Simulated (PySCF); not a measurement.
# Input and output

Eu(NC)2 (singlet in the valence; each metal's 4f electrons, 7 of them, lie in its core potential, out of spins and levels). PySCF 2.14.0, RKS PBE, Eu lcecp-0-SVP with ECP53, N def2-SVP, C def2-SVP; non-relativistic Hamiltonian with scalar-relativistic core potentials where named; density fitting; no spin-orbit coupling. Purpose: finer grid at the relaxed geometry.

```python
mol = gto.M(atom='''
Eu     0.03863    -0.24793     0.00000
N     -0.10687     0.68590     2.28961
C      0.06383    -0.40971     2.72697
N     -0.10687     0.68590    -2.28961
C      0.06383    -0.40971    -2.72697''',
    basis={'Eu': 'lcecp-0-SVP', 'N': 'def2-SVP', 'C': 'def2-SVP'},
    ecp={'Eu': 'lcecp-0-SVP'},
    charge=0, spin=0)
mf = dft.RKS(mol, xc='PBE')
mf.grids.atom_grid = (75, 302)  # f atoms: unpruned, at least (60, 302)
mf = mf.density_fit()  # fitting sets: Eu AutoAux, N def2-universal-JKFIT, C def2-universal-JKFIT
mf.conv_tol = 1e-09; mf.max_cycle = 55
mf.kernel(dm0)  # dm0: converged density of the relaxed state
mf.nuc_grad_method().kernel()
```

Run from Python with OMP_NUM_THREADS=2; the lines above give its settings. Where DIIS fails, smearing, a level shift and second-order steps follow.
It took 11 s on 2 threads of Arm Neoverse N1, on a shared host, with gradient, populations and further properties, from an already converged density.

Q: What does the SCF print?

A: 
```
init E= -214.741988559002
cycle= 1 E= -214.741988499205  delta_E= 5.98e-08  |g|= 0.000534  |ddm|= 0.00046
cycle= 2 E= -214.741987768112  delta_E= 7.31e-07  |g|= 0.00186  |ddm|= 0.00158
cycle= 3 E= -214.741988564509  delta_E= -7.96e-07  |g|= 1.7e-05  |ddm|= 0.00123
cycle= 4 E= -214.741988564608  delta_E= -9.95e-11  |g|= 5.35e-06  |ddm|= 2.48e-05
Extra cycle  E= -214.741988564533  delta_E= 7.5e-11  |g|= 1.89e-05  |ddm|= 1.59e-05
converged SCF energy = -214.741988564533
```

The 4f levels lie in the core potential and are missing.

Q: What are the Mulliken charges and spins?

A: 
```tsv
atom	charge (e)	spin (e)
Eu1	0.796	0.000
N2	-0.243	0.000
C3	-0.155	0.000
N4	-0.243	0.000
C5	-0.155	0.000
```
The spin of the 4f electrons in the core isn't counted.

Q: What forces act on the atoms (eV/Å)?

A: 
```
Eu   0.00  0.00  0.00
N    0.00 -0.01  0.00
C    0.00  0.01 -0.01
N    0.00 -0.01  0.00
C    0.00  0.01  0.01
```
Forces carry noise of the integration grid, about 0.01 to 0.03 eV/Å.

An lcecp potential fixes the number of 4f electrons, so in runs with it no electron can move into or out of that shell.
